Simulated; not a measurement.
Reactions of `C[O][Ge][S]C`.

Calculated with an electronic-structure code (gas phase, PBE0-D4/def2-TZVP geometries, no zero-point term in ΔE). CCSD(T)/CBS adds triple-zeta CCSD(T) − MP2 to the extrapolated MP2 energy (def2 sets, frozen cores). This one scheme is used for every species. def2 core potentials past Kr. For Br, Ge, In outer-core shells are correlated without core-valence functions, which leaves a few kJ/mol of doubt a bond. Scalar relativity is left out up to krypton. One conformer a species, not always the lowest.

```csv
reaction,CCSD(T)/CBS(def2) (eV)
`C[O][Ge][S]C` + NH₃ → `C[O][Ge][NH2]` + CH₃SH,?
`C[O][Ge][S]C` + `[CH2]1[O][AlH][GeH2]1` → `[CH3][GeH]1[CH2][O][AlH]1` + `C[S][Ge][OH]`,-0.89
`C[O][Ge][S]C` + `C[O][AlH2]` → `C[O][Ge][O]C` + `C[S][AlH2]`,0.26
`C[O][Ge][S]C` + NH₃ → `C[S][Ge][NH2]` + CH₃OH,0.20
`C[O][Ge][S]C` + `[F][In]([Cl])[Cl]` → `C[O][Ge][F]` + `C[S][In]([Cl])[Cl]`,-0.79
`C[O][Ge][S]C` + `OB(O)Br` → `COB(O)Br` + `C[O][Ge][SH]`,0.44
`C[O][Ge][S]C` + `C[CH2][Al]([OH])[SH]` → `C[CH2][Al]([SH])[O]C` + `C[O][Ge][SH]`,?
`C[O][Ge][S]C` + `C[O][Zn][OH]` → `C[S][Ge][OH]` + `C[O][Zn][O]C`,0.11
`C[O][Ge][S]C` + propene → `C=CCC` + `C[S][Ge][OH]`,?
```

Problem. Fill in the missing values. (Best estimate.)

Solution. Computed: `C[O][Ge][S]C` + NH₃ → `C[O][Ge][NH2]` + CH₃SH: +0.32 eV; `C[O][Ge][S]C` + `C[CH2][Al]([OH])[SH]` → `C[CH2][Al]([SH])[O]C` + `C[O][Ge][SH]`: +0.53 eV; `C[O][Ge][S]C` + propene → `C=CCC` + `C[S][Ge][OH]`: -0.60 eV.

Largest T1 diagnostic: 0.017, for `C[O][Zn][OH]`.

Wall times of runs on species here (4 to 15 atoms): PBE0-D4/def2-TZVP relaxation (24 runs), 2.4 s to 1.7 min each on 2 to 4 threads, plus one NVIDIA H100 GPU for 4 of the runs; PBE0-D4/def2-TZVP vibrational analysis (20 runs), 7.5 s to 4.7 min each on 2 to 4 threads, plus one NVIDIA H100 GPU for one of the runs. They ran on various AMD EPYC, Arm Neoverse and Intel Xeon processors (where recorded). Some hosts and some GPUs were shared, and the program was a development build.
